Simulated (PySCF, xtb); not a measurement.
C₄H₇Cl, SMILES CC(C)=CCl.

xtb with GFN2-xTB at its own geometry gives an orbital gap of 4.70 eV and a dipole moment of 2.36 D.

Geometry: PBE0-D3(BJ)/def2-SVP.

Question: What does PySCF with PBE/def2-TZVP give? (An estimate is asked for; the answer gives what the named calculation found.)

Answer: gap 4.89 eV (levels -5.70 and -0.81 eV), dipole 1.82 D.
